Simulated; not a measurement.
Input (RPA@PBE/cc-pV(Q+d)Z): A basis named .json is the Basis Set Exchange file of that set.

Input:
```yaml
crystal:
  periodic: [false, false, false]
  atoms:
    - {symbol: Al, position_ang: [-0.09986280, -0.13040329, 0.16035459]}
    - {symbol: H, position_ang: [1.29902809, 0.23450594, 0.81841256]}
    - {symbol: H, position_ang: [-0.16868356, 1.06853116, -1.28130801]}
    - {symbol: H, position_ang: [0.16787192, 0.39220571, -1.62171419]}
basis:
  gaussian:
    orbitals: cc-pV_Q+d_Z.json
hamiltonian:
  xc: pbe
magnetization: {spin_polarized: true, initial_magnetization: 2}
correlation: {method: rpa, electrons: outside_noble_gas}
```

End of the output:

```
WARN dft: RAYON_NUM_THREADS=1 ignored (pool sized by the plan → 1); use --threads N
Functional definition: PBE
integrals: 0.16 GiB planned
909 factors; integrals over basis functions are off by at most 1.7e-3 eV
mean field: 0.52 GiB planned
mean field evaluation 1: about -6637.2494 eV, gradient 1.2e1 eV
mean field evaluation 2: about -6637.2479 eV, gradient 1.2e1 eV
mean field evaluation 4: about -6638.5979 eV, gradient 2.0e0 eV
mean field evaluation 8: about -6638.6344 eV, gradient 2.3e-1 eV
mean field evaluation 16: about -6638.6349 eV, gradient 1.9e-5 eV
mean field -6638.63489149 eV, -243.9653324337 hartree, gradient 4.3e-6 eV, S^2 2.001790; 0 other end points of the search recorded, 0 dependent functions left out
5 core orbitals not correlated
reference -6627.04852532 eV, -243.5395413306 hartree; 4, 2 occupied and 145, 147 virtual orbitals, 909 factors
Total energy: -6633.18834315 eV, -243.7651754742 hartree
```
